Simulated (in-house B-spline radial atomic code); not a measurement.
Values are calculated unless marked as measured or tabulated.
## Extrapolating the RPA correlation energy in partial waves: Og⁶⁺

All-electron RPA on PBE orbitals from an all-electron radial atomic-structure program (B-spline basis), scalar-relativistic (spin-free one-electron X2C), finite nucleus, configuration [Rn] 5f14 6d10 7s2. The configuration is carried over from the isoelectronic series. Without the two-electron picture change, the correlation of inner shells comes somewhat too large for so heavy an element. With empty states up to angular momentum L the sums are:

```json
{"L": "5", "E_c(L) (hartree)": "-9.409963"}
{"L": "6", "E_c(L) (hartree)": "-10.170433"}
{"L": "7", "E_c(L) (hartree)": "-10.587936"}
```

For large l each further wave adds A/(l + 1/2)⁴, because the basis must build the cusp where two electrons meet.

(1) Estimate the limit from L = 6 and L = 7.

(2) How good is the estimate?

Results:

(1) Wave 7 adds -0.417503, against a sum of (l + 1/2)⁻⁴ of 3.16049e-04, so A = -1321. The sum over l > 7 is ζ(4, 8.5) = 6.4602e-04, close to 1/(3 × 8³) = 6.5104e-04. The tail is -0.853401 and the limit -11.44134 hartree.

(2) A run to L = 11 sums to -11.12229 and extrapolates to -11.31534 hartree, 22.01 millihartree from the run before, so it has not settled and is itself too deep. The estimate differs from that by -126.00 millihartree, while the bare sum at L = 7 misses 727.4 millihartree (6.4 %).

Timing: 7 timed runs behind this took 2.2 to 4 s of wall time each (median 2.9 s), on one thread (processor not recorded).
